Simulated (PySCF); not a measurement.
Some computed properties have been withheld. Give your best values.

C₆H₄F₂.
Numbering: `[F:1][c:2]1[cH:3][cH:4][cH:5][cH:6][c:7]1[F:8]` (hydrogens: H9 on C3; H10 on C4; H11 on C5; H12 on C6)

Geometry (GFN2-xTB, Å), atoms numbered from 1 in this order:
```xyz
12
C6H4F2 angstrom
F      1.1867    2.4026    0.2324
C      0.5844    1.2069    0.1150
C     -0.7957    1.1407    0.0500
C     -1.4129   -0.0925   -0.0712
C     -0.6558   -1.2507   -0.1271
C      0.7254   -1.1864   -0.0612
C      1.3439    0.0449    0.0598
F      2.6847    0.1091    0.1250
H     -1.3649    2.0555    0.0959
H     -2.4891   -0.1457   -0.1213
H     -1.1403   -2.2098   -0.2217
H      1.3349   -2.0751   -0.1017
```

```json
{"property": "point group of the GFN2-xTB geometry", "level": "GFN2-xTB", "value": "?"}
{"property": "rotational constants A, B, C of the GFN2-xTB geometry", "level": "GFN2-xTB", "value": "3.234, 2.247, 1.326 GHz"}
{"property": "dipole moment", "level": "PBE0/pcSseg-1", "value": "2.59 D"}
{"property": "HOMO energy", "level": "PBE0/pcSseg-1", "value": "-7.42 eV"}
{"property": "LUMO energy", "level": "PBE0/pcSseg-1", "value": "?"}
{"property": "13C chemical shifts (computed TMS as zero) by class", "level": "GIAO PBE0/pcSseg-1", "value": "?"}
{"property": "1H chemical shifts (computed TMS as zero) by class", "level": "GIAO PBE0/pcSseg-1", "value": "7.50 (H9/H12), 7.36 (H10/H11) ppm"}
{"property": "isotropic shieldings of nuclei other than C and H, by class", "level": "GIAO PBE0/pcSseg-1", "value": "314 (F1/F8) ppm"}
```

Gas-phase values; electronic properties from PySCF, density fitting. Isolated species at its GFN2-xTB geometry, gas phase.

The 13C chemical shifts (computed TMS as zero) by class?

160.7 (C2/C7), 129.7 (C4/C5), 124.5 (C3/C6) ppm.

Give the LUMO energy.

-0.67 eV.

The point group of the GFN2-xTB geometry?

C2v.

In atomic units the dipole is 1.02 e·bohr (1 au = 2.5417 D). With B = h/(8π²I), that is 505.379 GHz u Å² over I, the principal moments of inertia are 156.3, 224.9 and 381.2 u Å² (most abundant isotopes); the inertial defect Ic − Ia − Ib is 0.0 u Å² (zero for a rigid planar frame, negative otherwise). Point group C2v permits a dipole; with 2.59 D the species has a pure rotational spectrum. The rotational constants make it an asymmetric top with κ = (2B − A − C)/(A − C) = -0.03, midway between the prolate (−1) and oblate (+1) limits.

Run time: the PBE0/pcSseg-1 NMR shielding run behind this (12 atoms in its input) took 16 s on one thread (processor not recorded).
